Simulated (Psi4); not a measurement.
Intended: Cl₂Te (SMILES Cl[Te]Cl), singlet, at a GFN2-xTB geometry (core potentials on Te), WB97X/def2-SVP (Psi4).

Here is a job for Psi4.
```
memory 2 GB

molecule mol {
0 1
Te   -0.01170558    0.01195986    0.61430806
Cl    1.11463884    1.32379797   -0.94476070
Cl   -1.07883353   -1.36038108   -0.93429926
Cl   -1.07883353   -1.36038108   -0.93429926
}

set {
  basis def2-svp
  reference rks
}

energy('wb97x')
print_variables()
```

It wrote (shortened):

```
Traceback (most recent call last):
  File "psi4", line 375, in <module>
  File "<string>", line 15, in <module>
  File "site-packages/psi4/driver/molutil.py", line 285, in geometry
  File "site-packages/qcelemental/molparse/from_string.py", line 277, in from_string
  File "site-packages/qcelemental/molparse/from_arrays.py", line 97, in from_input_arrays
  File "site-packages/qcelemental/molparse/from_arrays.py", line 352, in from_arrays
  File "site-packages/qcelemental/molparse/from_arrays.py", line 612, in validate_and_fill_geometry

qcelemental.exceptions.ValidationError: Following atoms are too close: [(2, np.int64(3), np.float64(0.0))]

Printing out the relevant lines from the Psithon --> Python processed input file:
    from psi4.driver.wrapper_database import database, db, DB_RGT, DB_RXN
    from psi4.driver.wrapper_autofrag import auto_fragments
    psi4_io = core.IOManager.shared_object()
    core.set_memory_bytes(2000000000)

--> mol = geometry("""
    0 1
    Te   -0.01170558    0.01195986    0.61430806
    Cl    1.11463884    1.32379797   -0.94476070
    Cl   -1.07883353   -1.36038108   -0.93429926
    Cl   -1.07883353   -1.36038108   -0.93429926

!---------------------------------------------------------------------!
!                                                                     !
!  Following atoms are too close: [(2, np.int64(3), np.float64(0.0))] !
!                                                                     !
!---------------------------------------------------------------------!
```

### Question
What went wrong, and how is it mended?

### Answer
The line of atom 3 was pasted twice. The program stops before any SCF cycle: `qcelemental.exceptions.ValidationError: Following atoms are too close: [(2, np.int64(3), np.float64(0.0))]`. Mend: delete the second copy.
```diff
 0 1
-Te   -0.01170558    0.01195986    0.61430806
-Cl    1.11463884    1.32379797   -0.94476070
-Cl   -1.07883353   -1.36038108   -0.93429926
-Cl   -1.07883353   -1.36038108   -0.93429926
+Te   -0.011706    0.011960    0.614308
+Cl    1.114639    1.323798   -0.944761
+Cl   -1.078834   -1.360381   -0.934299
 }
```
The mended run converges to -1188.18709 Eh.
